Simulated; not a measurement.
Which isomer of FHOSn gives these data?

These gas-phase data were calculated for one isomer of FHOSn at BLYP-D3(BJ)/def2-SVP (harmonic, unscaled wavenumbers; equilibrium rotational constants with average atomic masses):

| Quantity | Value |
| --- | --- |
| rotational constants | 18, 5.181, 4.023 GHz |
| all wavenumbers above 1500 cm⁻¹ | 1791 |
| dipole moment | 4.20 D (PBE0/def2-TZVPD) |

Candidates:

(1) `[O]=[SnH][F]`, a singlet
(2) `[OH][Sn][F]`, a singlet

Task: Assign the data to one candidate and say why.

Result: Candidate (1). No mode falls between 3300 and 4000 cm⁻¹, where the O–H stretch of (2) would stand.

The same quantities for all candidates:

```tsv
	rotational constants (GHz)	wavenumbers above 1500 cm⁻¹	dipole (D)	E above the lowest, BLYP-D3(BJ)/def2-SVP (kcal/mol)
(1)	18, 5.181, 4.023	1791	4.20	68.1
(2)	9.316, 6.527, 3.838	3622	2.36	0.0
```

Harmonic stretches to hydrogen usually lie a few per cent above observed fundamentals. Each candidate is one conformer. Atoms past krypton carry core potentials. Programs: an electronic-structure code.

Timing: 6 timed runs behind this (inputs of 4 atoms) took 2.4 to 9.6 s of wall time each (median 3.5 s), on one thread of Intel Xeon 6975P-C (Granite Rapids). The hosts were shared, and the program was a development build.
